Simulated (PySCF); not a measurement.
Mapped SMILES: `[CH3:1][O:2][SiH2:3][O:4][CH2:5][S:6](=[O:7])(=[O:8])[OH:9]`. Each H is labelled by its parent atom.

[PySCF 2.14: shielding tensors at B3LYP/pcSseg-1 (GIAO); structure optimised with PBE0-D3(BJ)/def2-SVP; in vacuum; fast rotation and ring inversion assumed for equivalent nuclei; non-relativistic; one conformer]

Shifts are taken against calculated references (same method and geometry level): $^{13}$C (σref 179.24) and $^{1}$H (σref 31.38) and $^{29}$Si (σref 337.86) vs TMS; H2O for $^{17}$O (σref 334.04); CS2 for $^{33}$S (σref 485.41).

```tsv
atoms	nucleus	count	δ (ppm)
H(C1)	$^{1}$H	3	3.76
H(C5)	$^{1}$H	2	4.60
C1	$^{13}$C	1	53.9
S6	$^{33}$S	1	341
H(O9)	$^{1}$H	1	3.85
O9	$^{17}$O	1	?
O7/O8	$^{17}$O	2	?
H(Si3)	$^{1}$H	2	4.63
Si3	$^{29}$Si	1	?
C5	$^{13}$C	1	86.2
O4	$^{17}$O	1	?
O2	$^{17}$O	1	47.0
```

Problem. Complete the table.

Solution. 
- O7/O8: 238.9 ppm, S=O oxygen
- O9: 206.1 ppm, oxygen bonded to S, H
- O4: 54.1 ppm, oxygen bonded to C, Si
- Si3: -26.8 ppm, silicon bonded to 2 O, 2 H

OH/NH shifts are gas-phase values; hydrogen bonding in solution moves them, usually downfield. Shifts are as computed. Against solution values, carbons near 30 ppm lie about +2 ppm off and those near 130 ppm about +6 ppm. Of 1211 compounds with measured shifts, 218 miss one by over three times the rms of a fit or turn the order of signals round; such compounds aren't used in these exercises. Experimental scales use liquid or dissolved standards, which lie at an offset from isolated H2O (liquid H2O: subtract about 36 ppm).

Timing: the B3LYP/pcSseg-1 NMR shielding run behind this (17 atoms in its input) took 19 s of wall time on one thread of AMD EPYC 9B45, with a peak memory of 1 GiB. The host was shared with other jobs.
